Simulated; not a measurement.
Ionisation ladder of rhenium, from Re44+ to Re65+. Each ion is in the ground configuration listed by NIST, and IE = E(next ion) - E(this ion). Method: Dirac Kohn-Sham, relativistic LDA (MacDonald-Vosko exchange, VWN5 correlation), spin-unpolarised, spherical densities, finite nucleus; open shells fill j = l - 1/2 first; Fermi nuclear charge, rms radius 5.3698 fm; computed with a radial shooting solver on a logarithmic mesh with Libxc functionals.

\begin{tabular}{lrrrrrrr}
species & configuration & IE, Delta-SCF (eV) & -e(HOMO) (eV) & HOMO & IE, NIST (eV) & kind & error (eV) \\ \hline
Re44+ & [Ar] 3d10 4s2 4p1 & 2305.5 & 2275.7 & 4p1/2 & 2302 & theory & +3.5 \\
Re45+ & [Ar] 3d10 4s2 & 2460.5 & 2431.3 & 4s1/2 & 2450 & theory & +10.5 \\
Re46+ & [Ar] 3d10 4s1 & 2517.8 & 2489.5 & 4s1/2 & 2514.5 & semi-emp. & +3.3 \\
Re47+ & [Ar] 3d10 & 4207.5 & 4142.5 & 3d5/2 & 4214 & exp. & -6.5 \\
Re48+ & [Ar] 3d9 & 4338.4 & 4272.7 & 3d5/2 & 4335 & theory & +3.4 \\
Re49+ & [Ar] 3d8 & 4470.8 & 4404.4 & 3d5/2 & 4468 & theory & +2.8 \\
Re50+ & [Ar] 3d7 & 4604.7 & 4537.5 & 3d5/2 & 4609 & theory & -4.3 \\
Re51+ & [Ar] 3d6 & 4740.0 & 4672.1 & 3d5/2 & 4745 & theory & -5.0 \\
Re52+ & [Ar] 3d5 & 4876.7 & 4808.1 & 3d5/2 & 4877 & theory & -0.3 \\
Re53+ & [Ar] 3d4 & 5097.3 & 5026.5 & 3d3/2 & 5099 & theory & -1.7 \\
Re54+ & [Ar] 3d3 & 5239.9 & 5168.4 & 3d3/2 & 5236 & theory & +3.9 \\
Re55+ & [Ar] 3d2 & 5383.9 & 5311.7 & 3d3/2 & 5388 & theory & -4.1 \\
Re56+ & [Ar] 3d1 & 5529.2 & 5456.3 & 3d3/2 & 5528 & theory & +1.2 \\
Re57+ & [Ar] & 5919.0 & 5856.2 & 3p3/2 & 5919 & theory & 0.0 \\
Re58+ & [Ne] 3s2 3p5 & 6044.9 & 5981.9 & 3p3/2 & 6042 & theory & +2.9 \\
Re59+ & [Ne] 3s2 3p4 & 6171.4 & 6108.1 & 3p3/2 & 6176 & theory & -4.6 \\
Re60+ & [Ne] 3s2 3p3 & 6298.2 & 6234.8 & 3p3/2 & 6300 & theory & -1.8 \\
Re61+ & [Ne] 3s2 3p2 & 6819.4 & 6751.4 & 3p1/2 & 6810 & theory & +9.4 \\
Re62+ & [Ne] 3s2 3p1 & 6955.3 & 6887.4 & 3p1/2 & 6952 & theory & +3.3 \\
Re63+ & [Ne] 3s2 & 7240.1 & 7177.8 & 3s1/2 & 7230 & theory & +10.1 \\
Re64+ & [Ne] 3s1 & 7360.4 & 7301.7 & 3s1/2 & 7366 & theory & -5.6 \\
Re65+ & [Ne] & 16069.0 & 15898.2 & 2p3/2 & 16080 & theory & -11.0 \\
\end{tabular}

Reference values: NIST Atomic Spectra Database (exp. = measured, semi-emp. = semi-empirical, theory = theoretical value adopted there). The ionisation energy per charge of the ion left behind rises most, in proportion, at Re65+ ([Ne]), from 113.24 to 243.47 eV. Spin polarisation and multiplet splitting are left out, so open shells lie too high by an amount that depends on their filling.

Beside tabulated values, note that spin-unpolarised runs miss the spin-polarisation part of the exchange energy of open shells.

Time and hardware: 23 timed runs behind this took 0.04 to 0.11 s of wall time each (median 0.08 s), on one thread (processor not recorded).
